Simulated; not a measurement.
## Nudged elastic band run: ClF₂H₃OSi

The input (input.yaml):

```yaml
crystal:
  periodic: [false, false, false]
  atoms:
    - { symbol: Si, position_ang: [-0.398889, -0.495073, -0.200531] }
    - { symbol: O, position_ang: [-0.135319, -0.166588, 1.349954] }
    - { symbol: H, position_ang: [-0.821735, -0.055843, 1.989074] }
    - { symbol: F, position_ang: [0.998801, -0.509926, -0.932952] }
    - { symbol: Cl, position_ang: [-1.619291, 0.853554, -1.095003] }
    - { symbol: F, position_ang: [-1.052624, -1.926644, -0.382991] }
    - { symbol: H, position_ang: [1.636958, 2.949581, 2.018535] }
    - { symbol: H, position_ang: [1.406698, 2.247041, 1.912114] }
basis:
  gaussian: { orbitals: def2-SVP }
hamiltonian:
  xc: hf
neb:
  order_check: false
  images: 7
  f_tol: 0.2
  max_iterations: 60
  final_atoms:
    - { symbol: Si, position_ang: [-0.35092591, 0.60883554, -0.37824959] }
    - { symbol: O, position_ang: [0.68062172, 0.38611245, 2.25402562] }
    - { symbol: H, position_ang: [1.38252361, -0.24497409, 2.18193038] }
    - { symbol: F, position_ang: [0.87983149, -0.3996842, -0.44466666] }
    - { symbol: Cl, position_ang: [-1.10238846, 0.71068459, -2.27920918] }
    - { symbol: F, position_ang: [-1.49210276, -0.05561026, 0.51189424] }
    - { symbol: H, position_ang: [0.01902214, 1.93490135, 0.06309287] }
    - { symbol: H, position_ang: [-0.00198283, -0.04416338, 2.74938232] }
  initial_path:
    images:
      - { positions_ang: [[-0.398889, -0.495073, -0.200531], [-0.135319, -0.166588, 1.349954], [-0.821735, -0.055843, 1.989074], [0.998801, -0.509926, -0.932952], [-1.619291, 0.853554, -1.095003], [-1.052624, -1.926644, -0.382991], [1.636958, 2.949581, 2.018535], [1.406698, 2.247041, 1.912114]] }
      - { positions_ang: [[-0.30912398, -0.38181371, -0.14292147], [-0.07399165, -0.09795317, 1.52466733], [-0.80872016, -0.07955377, 2.10986896], [1.1031875, -0.40153272, -0.85171776], [-1.49138756, 1.04908618, -1.00342463], [-0.99308926, -1.78933433, -0.37369611], [1.38916852, 2.59500655, 1.61894995], [1.19855559, 2.00219696, 1.77647372]] }
      - { positions_ang: [[-0.21935896, -0.26855441, -0.08531194], [-0.0126643, -0.02931834, 1.69938066], [-0.79570532, -0.10326454, 2.23066392], [1.20757399, -0.29313944, -0.77048352], [-1.36348411, 1.24461836, -0.91184626], [-0.93355451, -1.65202466, -0.36440122], [1.14137905, 2.2404321, 1.21936491], [0.99041317, 1.75735293, 1.64083344]] }
      - { positions_ang: [[-0.12959394, -0.15529512, -0.02770241], [0.04866305, 0.03931649, 1.874094], [-0.78269049, -0.12697531, 2.35145888], [1.31196049, -0.18474616, -0.68924927], [-1.23558067, 1.44015053, -0.82026788], [-0.87401977, -1.51471499, -0.35510633], [0.89358957, 1.88585766, 0.81977986], [0.78227076, 1.51250889, 1.50519315]] }
      - { positions_ang: [[-0.03982892, -0.04203582, 0.02990713], [0.1099904, 0.10795132, 2.04880733], [-0.76967565, -0.15068608, 2.47225385], [1.41634698, -0.07635288, -0.60801503], [-1.10767723, 1.63568271, -0.72868951], [-0.81448503, -1.37740532, -0.34581144], [0.6458001, 1.53128321, 0.42019481], [0.57412834, 1.26766486, 1.36955287]] }
      - { positions_ang: [[-0.11760317, 0.12068202, -0.07213205], [0.25264823, 0.17749161, 2.1001119], [-0.23162583, -0.17425808, 2.39967298], [1.28221811, -0.15718571, -0.56717794], [-1.10635504, 1.40443318, -1.11631943], [-0.98388946, -1.04695656, -0.13138502], [0.48910561, 1.63218774, 0.33091933], [0.43010055, 0.9397078, 1.71451024]] }
      - { positions_ang: [[-0.19537741, 0.28339986, -0.17417123], [0.39530606, 0.24703189, 2.15141647], [0.30642398, -0.19783008, 2.32709211], [1.14808924, -0.23801854, -0.52634085], [-1.10503284, 1.17318365, -1.50394935], [-1.1532939, -0.71650779, 0.0830414], [0.33241112, 1.73309228, 0.24164384], [0.28607276, 0.61175074, 2.0594676]] }
      - { positions_ang: [[-0.27315166, 0.4461177, -0.27621041], [0.53796389, 0.31657217, 2.20272105], [0.8444738, -0.22140209, 2.25451125], [1.01396037, -0.31885137, -0.48550375], [-1.10371065, 0.94193412, -1.89157926], [-1.32269833, -0.38605902, 0.29746782], [0.17571663, 1.83399681, 0.15236836], [0.14204496, 0.28379368, 2.40442496]] }
      - { positions_ang: [[-0.35092591, 0.60883554, -0.37824959], [0.68062172, 0.38611245, 2.25402562], [1.38252361, -0.24497409, 2.18193038], [0.87983149, -0.3996842, -0.44466666], [-1.10238846, 0.71068459, -2.27920918], [-1.49210276, -0.05561026, 0.51189424], [0.01902214, 1.93490135, 0.06309287], [-0.00198283, -0.04416338, 2.74938232]] }
```

Command:

```bash
$ dft run input.yaml --threads 1 --pin off --max-ram 2048MiB --backend cpu --events-out ev --progress --plain --runs-dir out
```

Output, in part (warnings, iteration lines, the closing report on the highest movable image, with atoms numbered from 0):

```
NEB end point (image 0): max|allowed force component| = 5.434e-3 eV/Å (the criterion of neb.relax_end_points is 4.000e-2)
NEB end point (image 8): max|allowed force component| = 1.486e-2 eV/Å (the criterion of neb.relax_end_points is 4.000e-2)
NEB iter   1: max|band force component| = 3.054e2 eV/Å  barrier→ = 77.8439 eV  barrier← = 77.3376 eV  Δτ_max = 0.2000 Å  (284 SCF iters)
NEB iter   2: max|band force component| = 1.871e2 eV/Å  barrier→ = 48.0357 eV  barrier← = 47.5294 eV  Δτ_max = 0.2000 Å  (203 SCF iters)
NEB iter   3: max|band force component| = 5.676e1 eV/Å  barrier→ = 15.5623 eV  barrier← = 15.0560 eV  Δτ_max = 0.1957 Å  (196 SCF iters)
NEB iter   4: max|band force component| = 3.401e1 eV/Å  barrier→ = 7.2179 eV  barrier← = 6.7116 eV  Δτ_max = 0.1969 Å  (206 SCF iters)
NEB iter   5: max|band force component| = 1.456e1 eV/Å  barrier→ = 3.6195 eV  barrier← = 3.1131 eV  Δτ_max = 0.1990 Å  (195 SCF iters)
NEB iter   6: max|band force component| = 7.007e0 eV/Å  barrier→ = 4.0782 eV  barrier← = 3.5718 eV  Δτ_max = 0.1012 Å  (207 SCF iters)
NEB iter   7: max|band force component| = 5.385e0 eV/Å  barrier→ = 3.8752 eV  barrier← = 3.3689 eV  Δτ_max = 0.0508 Å  (202 SCF iters)
NEB iter   8: max|band force component| = 3.749e0 eV/Å  barrier→ = 3.5307 eV  barrier← = 3.0244 eV  Δτ_max = 0.0500 Å  (202 SCF iters)
NEB iter   9: max|band force component| = 3.178e0 eV/Å  barrier→ = 3.1563 eV  barrier← = 2.6499 eV  Δτ_max = 0.0508 Å  (191 SCF iters)
NEB iter  10: max|band force component| = 3.306e0 eV/Å  barrier→ = 2.9011 eV  barrier← = 2.3947 eV  Δτ_max = 0.1004 Å  (189 SCF iters)
NEB iter  11: max|band force component| = 2.588e0 eV/Å  barrier→ = 2.6031 eV  barrier← = 2.0968 eV  Δτ_max = 0.1025 Å  (190 SCF iters)
NEB iter  12: max|band force component| = 1.863e0 eV/Å  barrier→ = 2.3391 eV  barrier← = 1.8327 eV  Δτ_max = 0.0997 Å  (198 SCF iters)
NEB iter  13: max|band force component| = 9.205e-1 eV/Å  barrier→ = 2.0634 eV  barrier← = 1.5571 eV  Δτ_max = 0.1965 Å  (197 SCF iters)
NEB iter  14: max|band force component| = 6.657e-1 eV/Å  barrier→ = 1.8197 eV  barrier← = 1.3133 eV  Δτ_max = 0.1968 Å  (201 SCF iters)
NEB iter  15: max|band force component| = 5.369e-1 eV/Å  barrier→ = 1.6663 eV  barrier← = 1.1600 eV  Δτ_max = 0.2000 Å  (196 SCF iters)
NEB iter  16: max|band force component| = 9.296e-1 eV/Å  barrier→ = 1.6510 eV  barrier← = 1.1447 eV  CI = image 4  Δτ_max = 0.1980 Å  (206 SCF iters)
NEB iter  17: max|band force component| = 3.847e0 eV/Å  barrier→ = 2.4632 eV  barrier← = 1.9568 eV  CI = image 4  Δτ_max = 0.1001 Å  (210 SCF iters)
NEB iter  18: max|band force component| = 3.933e0 eV/Å  barrier→ = 2.9032 eV  barrier← = 2.3969 eV  CI = image 4  Δτ_max = 0.2000 Å  (200 SCF iters)
NEB iter  19: max|band force component| = 1.327e0 eV/Å  barrier→ = 3.0044 eV  barrier← = 2.4981 eV  CI = image 4  Δτ_max = 0.1413 Å  (199 SCF iters)
NEB iter  20: max|band force component| = 8.019e-1 eV/Å  barrier→ = 2.8763 eV  barrier← = 2.3700 eV  CI = image 4  Δτ_max = 0.1297 Å  (199 SCF iters)
NEB iter  21: max|band force component| = 5.241e-1 eV/Å  barrier→ = 2.8574 eV  barrier← = 2.3511 eV  CI = image 4  Δτ_max = 0.1951 Å  (212 SCF iters)
NEB iter  22: max|band force component| = 3.345e-1 eV/Å  barrier→ = 2.8527 eV  barrier← = 2.3463 eV  CI = image 4  Δτ_max = 0.1983 Å  (196 SCF iters)
NEB iter  23: max|band force component| = 5.594e-1 eV/Å  barrier→ = 2.8481 eV  barrier← = 2.3418 eV  CI = image 4  Δτ_max = 0.0978 Å  (210 SCF iters)
NEB iter  24: max|band force component| = 6.293e-1 eV/Å  barrier→ = 2.8451 eV  barrier← = 2.3387 eV  CI = image 4  Δτ_max = 0.0501 Å  (204 SCF iters)
NEB iter  25: max|band force component| = 2.926e-1 eV/Å  barrier→ = 2.8440 eV  barrier← = 2.3377 eV  CI = image 4  Δτ_max = 0.0994 Å  (192 SCF iters)
NEB iter  26: max|band force component| = 1.159e-1 eV/Å  barrier→ = 2.8439 eV  barrier← = 2.3375 eV  CI = image 4  Δτ_max = 0.0000 Å  (411 SCF iters)
Total energy: -27852.38991943 eV, -1023.5564505111 hartree
Atom 0 at    -0.030281     0.253549     0.033380 Å, force    -0.025262    -0.009596     0.014301 eV/Å
Atom 1 at    -0.207733     0.261317     1.789439 Å, force     0.007864    -0.012341     0.007815 eV/Å
Atom 2 at    -0.363032    -0.439855     2.415310 Å, force    -0.008390     0.003944    -0.003043 eV/Å
Atom 3 at     1.366064    -0.282683    -0.523606 Å, force     0.020048    -0.009605    -0.007882 eV/Å
Atom 4 at    -1.143611     1.463451    -1.186640 Å, force    -0.002774     0.008348    -0.003707 eV/Å
Atom 5 at    -0.878019    -1.112802    -0.116931 Å, force     0.023102     0.032124     0.009003 eV/Å
Atom 6 at     0.779339     1.604174     0.653655 Å, force    -0.014094    -0.012144    -0.012000 eV/Å
Atom 7 at     0.491871     1.148952     1.593593 Å, force    -0.000494    -0.000729    -0.004486 eV/Å
Dipole moment:     0.035960     0.062672     0.909677 e Å
```

The forces met the threshold. The threshold of 0.2 eV/Å is loose, so the images may lie well off the minimum-energy path. Neighbouring images differ by up to 2.4 eV, so the band resolves the path poorly. Another band between the same ends (7 images) ends at a top of the same energy, where a vibrational analysis finds 1 clearly imaginary mode. The orbitals stay closed-shell, which can raise the energy where a bond breaks towards radicals; this wasn't checked here.

Final band (atoms are numbered from 1 in the order of the input):

```csv
image,path coordinate (Å),energy (kJ/mol),Si1–O2 (Å),H7–H8 (Å),Si1–H7 (Å)
0,0.00,0.0,1.61,0.75,4.58
1,1.08,0.8,1.61,0.75,3.95
2,2.16,1.5,1.61,0.75,3.45
3,3.23,39.2,1.62,0.74,2.54
4,4.31,274.4,1.77,1.08,1.69
5,5.77,96.9,2.71,2.00,1.45
6,7.23,62.6,3.17,3.05,1.44
7,8.70,54.5,2.93,3.03,1.45
8,10.16,48.9,2.84,3.34,1.45
```

The run took 4.6 min on 1 thread of Intel(R) Xeon(R) Platinum 8488C (Sapphire Rapids), on a shared host, peak memory 0.2 GiB.
